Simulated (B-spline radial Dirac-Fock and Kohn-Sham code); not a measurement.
**Two-hole binding energies of Md⁴⁷⁺**

System: the Md⁴⁷⁺ ion, 1s2 2s2 2p6 3s2 3p6 3d10 4s2 4p6 4d10 4f8.

Level of theory: Dirac-Fock energy differences between relaxed states, corrected for Breit and QED terms; a B-spline atomic structure program. U is the two-hole binding energy less the two single-hole energies, the effective repulsion of the holes after relaxation. Each two-hole energy is an average over J within one jj subconfiguration.

| holes | E(a) (eV) | E(b) (eV) | E(ab) (eV) | U (eV) |
| --- | --- | --- | --- | --- |
| 1s⁻¹ 2p3/2⁻¹ | 147612.4 | 23425.1 | 171598.6 | 561.1 |
| 1s⁻¹ 3p1/2⁻¹ | 147612.4 | 9038.6 | 156937.1 | 286.2 |
| 1s⁻¹ 3d5/2⁻¹ | 147612.4 | 6642.7 | 154458.3 | 203.2 |
| 2s⁻² | 30467.4 | 30467.4 | 61371.5 | 436.6 |
| 2p1/2⁻¹ 2p3/2⁻¹ | 29512.0 | 23425.1 | 53380.3 | 443.2 |
| 2p3/2⁻² | 23425.1 | 23425.1 | 47255.2 | 405.0 |
| 2s⁻¹ 3p3/2⁻¹ | 30467.4 | 7576.3 | 38233.3 | 189.5 |
| 2p1/2⁻¹ 3d5/2⁻¹ | 29512.0 | 6642.7 | ? | ? |
| 2p3/2⁻¹ 3s⁻¹ | 23425.1 | 9471.2 | 33096.2 | 199.9 |
| 3p1/2⁻² | 9038.6 | 9038.6 | 18250.8 | 173.6 |
| 3p1/2⁻¹ 3p3/2⁻¹ | 9038.6 | 7576.3 | 16764.7 | 149.8 |
| 3d3/2⁻² | 6919.1 | 6919.1 | 14004.7 | 166.5 |
| 3d5/2⁻² | 6642.7 | 6642.7 | 13445.5 | 160.2 |
| 4d3/2⁻² | 2952.2 | 2952.2 | 5981.6 | 77.2 |

Problem. Give the missing two-hole energy and U.

Solution. E(ab) = 36358.5 eV and U = 203.7 eV.

Values without a named source are computed, but for edge energies of neutral atoms, which are taken from tables.
